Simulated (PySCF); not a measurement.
NICS in isomers of C7H9PS.

NICS is the negative of the GIAO shielding at a point without a nucleus: at the ring centre (0) and 1 Å above and below it (1); zz is the component along the ring normal. Level: GIAO PBE0/pcSseg-1 (PySCF, non-relativistic, gas phase) on the GFN2-xTB geometries, one conformer each. Atom numbers follow the mapped SMILES.

**Question.** Order these rings by mean NICS(1)zz, lowest (most negative) first (ppm).
A. ring P4–C6–C7–C8–C9 in `[CH:1]#[C:2][CH2:3][P:4]1(=[S:5])[CH2:6][CH:7]=[CH:8][CH2:9]1`
B. ring C5–C6–C7–S8–C9 in `[CH3:1][C:2]([CH3:3])=[P:4][c:5]1[cH:6][cH:7][s:8][cH:9]1`
C. ring C5–C6–C7–C8–S9 in `[CH2:1]=[C:2]([CH3:3])[PH:4][c:5]1[cH:6][cH:7][cH:8][s:9]1`
D. ring C3–C4–C5–C6–C8–P9 in `[CH3:1][S:2][c:3]1[cH:4][cH:5][c:6]([CH3:7])[cH:8][p:9]1`
E. ring C2–P3–C4–S5–C6 in `[CH3:1][c:2]1[p:3][cH:4][s:5][c:6]1[CH:7]1[CH2:8][CH2:9]1`

**Answer.** B (-27.2), C (-25.8), D (-23.6), E (-22.1), A (-3.8).

```tsv
SMILES	ring	NICS(0)	NICS(1)	NICS(1)zz	HOMA	rms pucker (Å)	ring atoms with four or more neighbours
CC(C)=Pc1ccsc1	5-membered ring with S; formal bonds all aromatic	-12.2	-10.9	-27.2	0.77	0.01	0
C=C(C)Pc1cccs1	5-membered ring with S; formal bonds all aromatic	-11.5	-10.8	-25.8	0.79	0.00	0
CSc1ccc(C)cp1	6-membered ring with P; formal bonds all aromatic	-6.9	-9.8	-23.6	0.91	0.00	0
Cc1pcsc1C1CC1	5-membered ring with P and S; formal bonds all aromatic	-10.2	-10.4	-22.1	0.73	0.00	0
C#CCP1(=S)CC=CC1	5-membered ring with P; formal bonds 1 double, 4 single	-3.3	-3.4	-3.8	–	0.04	3
```

NICS(0) gives another order. The isotropic NICS(1) gives another order. Over the 4 rings with a HOMA value its correlation coefficient with NICS(1)zz is 0.07. HOMA uses Krygowski's 1993 parameters; it is left out where a ring has a four-coordinate atom, a triple bond, no multiple bond or a kind of bond without parameters. NICS(1) and NICS(1)zz are means over the two faces.

Run times: 5 timed runs behind this (PBE0/pcSseg-1 NMR shielding; inputs of 18 atoms) took 35 s to 2.4 min of wall time each (median 93 s), on one thread of Arm Neoverse N1 or Arm Neoverse V2 (where recorded). Some hosts were shared with other jobs.
